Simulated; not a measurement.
Species: Rn+. Configuration: [Hg] 6p5 (the NIST ground configuration). Method: scalar-relativistic Kohn-Sham, AM05, spin-polarised, spherical densities, point nucleus; open shells are filled with parallel spins first (spin-orbit coupling, left out, can overturn this in heavy ions); computed with a radial shooting solver on a logarithmic mesh with Libxc functionals.

Unscreened Slater integrals over Kohn-Sham orbitals (eV). They are taken over the spin-up orbitals.

F0(6p,6p): 10.501
F2(6p,6p): 5.7093
F0(6p,6s): 11.611
G1(6p,6s): 7.1468
F0(6p,5d): 12.940
F2(6p,5d): 4.0895
G1(6p,5d): 1.3730
G3(6p,5d): 1.2298
F0(6s,6s): 13.341
F0(6s,5d): 15.795
G2(6s,5d): 2.9884
F0(5d,5d): 22.775
F2(5d,5d): 12.011
F4(5d,5d): 8.1013

Derived for the open shells (J is the average intra-shell exchange parameter used in DFT+U). 6p: J = F2/5 = 1.142 eV.

Time and hardware: the run behind this took 0.39 s (wall time) on one thread (processor not recorded).
